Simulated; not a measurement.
Reactions of CH7AlSSi (`[CH3][AlH][S][SiH3]`).

Isolated molecules relaxed with PBE0-D4/def2-TZVP; ΔE leaves out vibrations. CBS: MP2 limit from def2 TZ/QZ plus the TZ coupled-cluster correction, frozen cores. This one scheme is used for every species. DFT in def2-TZVPP. For Ge, Mg outer-core shells are correlated without core-valence functions, which leaves a few kJ/mol of doubt a bond. Scalar relativity is left out up to krypton. One conformer a species, not always the lowest. Close contacts that the SMILES don't draw, and that count in the energies: S···Al 2.54 Å in `[AlH2][O]CS`; S···Al 2.50 Å in `[AlH2][O]CS[SiH3]`.

| reaction | PBE-D4 (kJ/mol) | r2SCAN-D4 (kJ/mol) | CCSD(T)/CBS(def2) (kJ/mol) |
| --- | --- | --- | --- |
| `[CH3][AlH][S][SiH3]` + `[NH2][GeH2][OH]` → `[OH][GeH2][NH][SiH3]` + `[CH3][AlH][SH]` | 6 | 2 | -2 |
| `[CH3][AlH][S][SiH3]` + `[SH][GeH3]` → `[CH3][AlH][S][GeH3]` + `[SiH3]S` | 1 | 1 | 0 |
| `[CH3][AlH][S][SiH3]` + `COCS` → `COCS[SiH3]` + `[CH3][AlH][SH]` | 3 | 3 | 4 |
| `[CH3][AlH][S][SiH3]` + `[OH][Mg][O][SiH3]` → `C[O][Mg][O][SiH3]` + `[AlH2][S][SiH3]` | 103 | 107 | 106 |
| `[CH3][AlH][S][SiH3]` + `O[SiH2][GeH3]` → `CO[SiH2][GeH3]` + `[AlH2][S][SiH3]` | 98 | 102 | 102 |
| `[CH3][AlH][S][SiH3]` + `[AlH2][O]CS` → `[AlH2][O]CS[SiH3]` + `[CH3][AlH][SH]` | 3 | 4 | 4 |
| `[CH3][AlH][S][SiH3]` + `[NH2][AlH2]` → `[CH3][AlH][NH][AlH2]` + `[SiH3]S` | 35 | 33 | 31 |
| `[CH3][AlH][S][SiH3]` + acetic acid → `CC(=O)O[SiH3]` + `[CH3][AlH][SH]` | -6 | -15 | -19 |
| `[CH3][AlH][S][SiH3]` + CH₃SH → `[CH3][AlH][S]C` + `[SiH3]S` | 14 | 15 | 16 |
| `[CH3][AlH][S][SiH3]` + `NCN` → `NCN[SiH3]` + `[CH3][AlH][SH]` | 22 | 18 | 17 |

Largest T1 diagnostic: 0.015, for `CC(=O)O`.

Wall-clock times of runs on species here (6 to 13 atoms): PBE-D4/def2-TZVPP single point (24 runs), 0.4 to 4.6 s each; r2SCAN-D4/def2-TZVPP single point (24 runs), 0.65 to 9.1 s each; PBE0-D4/def2-TZVP relaxation (24 runs), 2.7 s to 2.1 min each; PBE0-D4/def2-TZVP vibrational analysis (18 runs), 7.5 s to 4.1 min each. They ran on 2 to 4 threads of various AMD EPYC, Arm Neoverse and Intel Xeon processors (where recorded). Some hosts were shared with other jobs. The program was a development build.
